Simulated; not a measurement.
Polarisability of the cobalt ion Co7+, [Ar] 3d2, at imaginary frequency. Calculated with a radial shooting solver on a logarithmic mesh with Libxc functionals: scalar-relativistic Kohn-Sham, LB94 model potential, spin-unpolarised, spherical densities, finite nucleus; Fermi nuclear charge, rms radius 3.7875 fm. Response by self-consistent Sternheimer equations with the Hartree and adiabatic LDA kernel, the relativistic mass of each level held fixed and spin-orbit coupling left out.

w (hartree),alpha1(iw) (bohr^3)
0.00266,0.5170
0.0143,0.5170
0.0360,0.5169
0.0697,0.5167
0.118,0.5162
0.186,0.5151
0.280,0.5128
0.413,0.5080
0.605,0.4982
0.892,0.4782
1.35,0.4380
2.12,0.3625
3.59,0.2451
6.94,0.1161
17.5,0.03010

Static values: alpha1 = 0.5170 bohr^3 (0.07661 angstrom^3; uncoupled 0.7456). C6 = 0.6967, triple-dipole C9 = 0.2588 atomic units. One-pole (London) frequency 4 C6 / (3 alpha1^2) = 3.476 hartree, against 5.669 for minus the highest occupied eigenvalue.

Time and hardware: the calculation behind this needed 0.3 s of wall time on one thread (processor not recorded).
